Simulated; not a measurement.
A geometry optimisation was started from the structure below. C2H9NSi (intended: SMILES C[SiH2]CN), bond C3-N4 stretched by 1.4 A.

```xyz
13

C      1.4958     0.7560    -0.8422
Si     0.6655    -0.9084    -0.6770
C     -0.3801    -0.9532     0.8750
N     -2.5039     0.9493     0.6840
H      2.1110     0.9530     0.0597
H      2.1461     0.7556    -1.7408
H      0.7254     1.5473    -0.9454
H      1.6954    -1.9543    -0.5946
H     -0.1852    -1.1526    -1.8511
H      0.2582    -0.7336     1.7584
H     -0.8034    -1.9748     0.9798
H     -2.0948     1.9067     0.7848
H     -3.1300     0.8088     1.5095
```
Charge 0, spin multiplicity 1.

Method: PBE0/def2-TZVP, restricted.

After 17 energy evaluations the energy has fallen by 464.3 kJ/mol and the intended bonds are there. Against the start: Newly counted as bonds: C3–N4 (2.86 → 1.46 Å). The end point (C1): minimum.

Final geometry:
```xyz
13

C      1.3452     0.8625    -0.8433
Si     0.4593    -0.7691    -0.5866
C     -0.7622    -0.6708     0.8479
N     -1.6943     0.4380     0.6636
H      1.8894     1.1649     0.0551
H      2.0662     0.7839    -1.6603
H      0.6391     1.6553    -1.1028
H      1.4545    -1.8376    -0.2791
H     -0.2602    -1.1485    -1.8333
H     -0.2105    -0.6546     1.8023
H     -1.3287    -1.6083     0.8419
H     -1.2090     1.3253     0.6950
H     -2.3889     0.4586     1.3999
```

Bonds are judged by distance (1.2 times the sum of covalent radii, 1.32 for bridging hydrogen, 1.5 where pieces are held stiffly; atoms across a flat four-ring of two O, N, S or halogen bridges, and doubly bridged s-block atoms, are not joined).
